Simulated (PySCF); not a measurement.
Isomers of C5H6O2, mass 98.037 u with the commonest isotopes. Computed with PBE0-D3(BJ)/def2-SVP geometry optimisation, gas phase in PySCF. One conformer each, none proved a minimum here; rigid rotors.

Question: Order these by radius of gyration √(Σ m r²/M), smallest first.
A. `[CH2:1]=[CH:2][O:3][C:4](=[O:5])[CH:6]=[CH2:7]` with C1–C2–O3–C4 179°, C2–O3–C4–O5 1°, O3–C4–C6–C7 180°
B. `[CH2:1]=[C:2]=[CH:3][C:4](=[O:5])[O:6][CH3:7]` with C2–C3–C4–O5 0°, C3–C4–O6–C7 180° (methyl buta-2,3-dienoate)
C. `[CH2:1]=[CH:2][C:3](=[CH2:4])[C:5](=[O:6])[OH:7]` with C1–C2–C3–C4 179°, C2–C3–C5–O6 6°, C3–C5–O7–H -179°
D. `C[C@H]1C=CC(=O)O1` (2-penten-4-olide)
E. `[O:1]=[C:2]1[CH2:3][CH2:4][C:5](=[O:6])[CH2:7]1` with O1–C2–C3–C4 167°, C2–C3–C4–C5 16°, C3–C4–C5–O6 167°, C4–C5–C7–C2 5° (1,3-cyclopentanedione)

Answer: D (1.721 Å), E (1.804 Å), C (1.824 Å), A (2.034 Å), B (2.070 Å).

Question: Order these by out-of-plane moment Σ m c² = (Ia + Ib − Ic)/2, smallest first.
A. `C[C@H]1C=CC(=O)O1` (2-penten-4-olide)
B. `[O:1]=[C:2]1[CH2:3][CH2:4][C:5](=[O:6])[CH2:7]1` with O1–C2–C3–C4 167°, C2–C3–C4–C5 16°, C3–C4–C5–O6 167°, C4–C5–C7–C2 5°
C. `[CH2:1]=[C:2]=[CH:3][C:4](=[O:5])[O:6][CH3:7]` with C2–C3–C4–O5 0°, C3–C4–O6–C7 180° (methyl buta-2,3-dienoate)
D. `[OH:1][CH2:2][c:3]1[cH:4][cH:5][cH:6][o:7]1` with H–O1–C2–C3 -55°, O1–C2–C3–C4 -115°
E. `[CH3:1][O:2][c:3]1[cH:4][cH:5][cH:6][o:7]1` with C1–O2–C3–C4 180°
F. `[CH2:1]=[CH:2][C:3](=[CH2:4])[C:5](=[O:6])[OH:7]` with C1–C2–C3–C4 179°, C2–C3–C5–O6 6°, C3–C5–O7–H -179°

Answer: F (0.29 u·Å²), E (1.61 u·Å²), C (3.38 u·Å²), B (5.43 u·Å²), D (12.08 u·Å²), A (12.61 u·Å²).

Question: Order these by dipole moment, smallest first.
A. `[O:1]=[C:2]1[CH2:3][CH2:4][C:5](=[O:6])[CH2:7]1` with O1–C2–C3–C4 167°, C2–C3–C4–C5 16°, C3–C4–C5–O6 167°, C4–C5–C7–C2 5°
B. `C[C@H]1C=CC(=O)O1` (2-penten-4-olide)
C. `[CH3:1][O:2][c:3]1[cH:4][cH:5][cH:6][o:7]1` with C1–O2–C3–C4 180°
D. `[CH2:1]=[C:2]=[CH:3][C:4](=[O:5])[O:6][CH3:7]` with C2–C3–C4–O5 0°, C3–C4–O6–C7 180°

Answer: C (1.19 D), D (1.34 D), A (1.61 D), B (4.90 D).

```
           SMILES  point group  Ia (u·Å²)  Ib (u·Å²)  Ic (u·Å²)      κ  μa (D)  μb (D)  μc (D)
C[C@H]1C=CC(=O)O1           C1      87.43     215.38     277.60  -0.73    4.12    2.64    0.22
     C=C=CC(=O)OC           Cs      51.35     372.05     416.64  -0.97    0.15    1.33    0.00
    O=C1CCC(=O)C1           C2      86.85     237.80     313.79  -0.76    0.00    1.61    0.02
        OCc1ccco1           C1      71.67     255.11     302.62  -0.88    1.36    0.30    0.63
   C=CC(=C)C(=O)O      near Cs     123.33     202.96     325.70  -0.26    0.75    1.49    0.05
        COc1ccco1           Cs      66.69     230.79     294.26  -0.84    0.66    0.99    0.00
     C=COC(=O)C=C           Cs      54.51     351.23     405.74  -0.95    0.48    1.49    0.01
```

Time and hardware: 7 timed runs behind this (PBE0-D3(BJ)/def2-SVP geometry optimisation; inputs of 13 atoms) took 16 to 86 s of wall time each (median 31 s), on one thread of Arm Neoverse V1 (where recorded). Some hosts were shared with other jobs.
